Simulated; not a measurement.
Reactions of C$_{2}$H$_{7}$AlS (`[CH3][AlH][S]C`).

Program: an electronic-structure code. Geometries: PBE0-D4/def2-TZVP. ΔE: electronic, gas phase. CCSD(T)/CBS is the MP2 limit (def2-TZVPP, def2-QZVPP) plus CCSD(T) − MP2 in def2-TZVPP, frozen cores. This one scheme is used for every species, atoms too. DFT in def2-TZVPP. No spin–orbit coupling; open shells (•) take unrestricted orbitals. Spin–orbit coupling would lower the free atoms: a little for F. Elements past krypton have def2 core potentials. For Ge, In outer-core shells are correlated without core-valence functions, so the limit isn't a true one: a few kJ/mol of doubt a bond, and 10 to 20 or more in all where bonds break to atoms. Scalar relativity is left out up to krypton. One conformer a species, not always the lowest. Close contacts that the SMILES don't draw, and that count in the energies: S···Al 2.56 Å in `[CH3][AlH][O]CS`.

| reaction | CCSD(T)/CBS(def2) (kJ/mol) |
| --- | --- |
| `[CH3][AlH][S]C` + `[NH2][AlH2]` → `[CH3][AlH][NH][AlH2]` + CH₃SH | ? |
| `[CH3][AlH][S]C` + `CB(Cl)[SiH2]O` → `C[S][Al]([CH3])[Cl]` + `CB[SiH2]O` | -70 |
| `[CH3][AlH][S]C` + `FCOCS` → `[CH3][AlH][O]CS` + `CSCF` | ? |
| `[CH3][AlH][S]C` + H₂ → `[CH3][AlH2]` + CH₃SH | 101 |
| `[CH3][AlH][S]C` + `C[SiH2]OB(N)F` → `[CH3][AlH][O][SiH2]C` + `CSB(N)F` | 17 |
| `[CH3][AlH][S]C` + F• → `[CH3][Al][S]C`• + H–F | -226 |
| `[CH3][AlH][S]C` + `[OH][InH2]` → `C[S][AlH][O][InH2]` + CH₄ | -160 |
| `[CH3][AlH][S]C` + `OBCCl` → `COBCCl` + `C[S][AlH2]` | 107 |
| `[CH3][AlH][S]C` + `[GeH3][S][GeH3]` → `[CH3][AlH][S][GeH3]` + `C[S][GeH3]` | ? |
| `[CH3][AlH][S]C` + H–F → `C[S][AlH][F]` + CH₄ | -189 |

Fill in the missing values. (Estimate.)

The program gave: `[CH3][AlH][S]C` + `[NH2][AlH2]` → `[CH3][AlH][NH][AlH2]` + CH₃SH: +15.3 kJ/mol; `[CH3][AlH][S]C` + `FCOCS` → `[CH3][AlH][O]CS` + `CSCF`: -53.6 kJ/mol; `[CH3][AlH][S]C` + `[GeH3][S][GeH3]` → `[CH3][AlH][S][GeH3]` + `C[S][GeH3]`: -8.1 kJ/mol.

Largest T1 diagnostic: 0.017, for `[OH][InH2]`.

Wall times of runs on species here (2 to 14 atoms): PBE0-D4/def2-TZVPP single point (27 runs), 0.05 to 7.5 s each on 2 to 4 threads, plus one NVIDIA H100 GPU for one of the runs; PBE0-D4/def2-TZVP vibrational analysis (22 runs), 0.15 s to 4.1 min each on 2 to 4 threads. They ran on various AMD EPYC, Arm Neoverse and Intel Xeon processors (where recorded). Some hosts and some GPUs were shared with other jobs. The program was a development build.
